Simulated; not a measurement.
Reactions of C₂H₈GeSi (`C=[CH][GeH2][SiH3]`).

Program: an electronic-structure code. Geometries: PBE0-D4/def2-TZVP. ΔE: electronic, gas phase. CCSD(T)/CBS is the MP2 limit (def2-TZVPP, def2-QZVPP) plus CCSD(T) − MP2 in def2-TZVPP, frozen cores. This one scheme is used for every species. Double bonds are as drawn, so ΔE can hold a change between cis and trans. def2 core potentials past Kr. For Ge, Sn outer-core shells are correlated without core-valence functions, which leaves a few kJ/mol of doubt a bond. Scalar relativity is left out up to krypton. One conformer a species, not always the lowest.

Problem. Order these by ΔE at CCSD(T)/CBS, lowest first. (An estimate is asked.)
A. `C=[CH][GeH2][SiH3]` → `C=[C]([SiH3])[GeH3]`
B. `C=[CH][GeH2][SiH3]` + `OCO` → `C=COCO` + `[SiH3][GeH3]`
C. `C=[CH][GeH2][SiH3]` + CH₃SH → `C[S][GeH2][SiH3]` + ethylene
D. `C=[CH][GeH2][SiH3]` + `F/C=C/F` → `C=C/C(F)=C\F` + `[SiH3][GeH3]`
E. `C=[CH][GeH2][SiH3]` + `CC(C)OB(O)F` → `O[B](F)[GeH2][SiH3]` + `C=COC(C)C`
F. `C=[CH][GeH2][SiH3]` + `C=[CH][SnH2][Cl]` → `[SiH3][GeH2][Cl]` + `C=[CH][SnH2][CH]=C`
G. `C=[CH][GeH2][SiH3]` + `C#CF` → `FC#[C][GeH2][SiH3]` + ethylene
H. `C=[CH][GeH2][SiH3]` + silanol → `[SiH3][O][GeH2][SiH3]` + ethylene

Solution. C (-58.4 kJ/mol), H (-44.4 kJ/mol), G (-34.8 kJ/mol), D (-16.3 kJ/mol), A (+12.1 kJ/mol), F (+31.4 kJ/mol), B (+47.6 kJ/mol), E (+169.0 kJ/mol).

Largest T1 diagnostic: 0.013, for `C#CF`.

Wall-clock times of runs on species here: CCSD(T)/def2-TZVPP single point (20 runs), 1.4 s to 8.6 min each. They ran on 2 to 4 threads of various AMD EPYC, Arm Neoverse and Intel Xeon processors (where recorded), plus one NVIDIA H100 GPU for 2 of the runs. Some shared hosts and GPUs; development build.
